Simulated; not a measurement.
Reactions of `F[Si](F)(S)Cl`.

Program: an electronic-structure code. Geometries: PBE0-D4/def2-TZVP. ΔE: electronic, gas phase. CBS: MP2 limit from def2 TZ/QZ plus the TZ coupled-cluster correction, frozen cores. This one scheme is used for every species, atoms too. No spin–orbit coupling; open shells (•) take unrestricted orbitals. Spin–orbit coupling would lower the free atoms: a little for Cl, F, S, Si. Elements past krypton have def2 core potentials. For Hf outer-core shells are correlated without core-valence functions, so the limit isn't a true one: a few kJ/mol of doubt a bond, and 10 to 20 or more in all where bonds break to atoms. One conformer a species, not always the lowest.

(1) Order these by ΔE at CCSD(T)/CBS, lowest first. (An estimate is asked.)
A. `F[Si](F)(S)Cl` + F• → `F[Si](F)([S])Cl`• + H–F
B. `F[Si](F)(S)Cl` → H• + `F[Si](F)([S])Cl`•
C. `F[Si](F)(S)Cl` + `[SH][Hf]([SH])([SH])[Cl]` → `F[Si](F)(S)S` + `[SH][Hf]([SH])([Cl])[Cl]`
D. `F[Si](F)(S)Cl` → Cl• + 2 F• + H• + S• + Si•
E. `F[Si](F)(S)Cl` + H₂ → `F[SiH](F)S` + HCl
F. `F[Si](F)(S)Cl` + `OBS[SiH3]` → `OB[Si](F)(F)Cl` + `[SiH3]SS`
G. `F[Si](F)(S)Cl` + CH₃OH → `CO[Si](F)(F)S` + HCl
H. `F[Si](F)(S)Cl` + CH₃OH → `CO[Si](F)(S)Cl` + H–F

Largest T1 diagnostic: 0.016, for `[SH][Hf]([SH])([SH])[Cl]`.

## Answers

(1) A (-193.4 kJ/mol), C (-30.5 kJ/mol), G (-21.1 kJ/mol), H (+25.5 kJ/mol), E (+77.9 kJ/mol), F (+189.3 kJ/mol), B (+402.5 kJ/mol), D (+2291.0 kJ/mol).

Wall-clock times of runs on species here (2 to 10 atoms): PBE0-D4/def2-TZVP relaxation (15 runs), 0.15 s to 2.6 min each on 2 to 4 threads, plus one NVIDIA H100 GPU for one of the runs; PBE0-D4/def2-TZVP vibrational analysis (14 runs), 0.15 s to 4.9 min each on 2 to 4 threads. They ran on various AMD EPYC and Arm Neoverse processors (where recorded). Some hosts and some GPUs were shared, and the program was a development build.
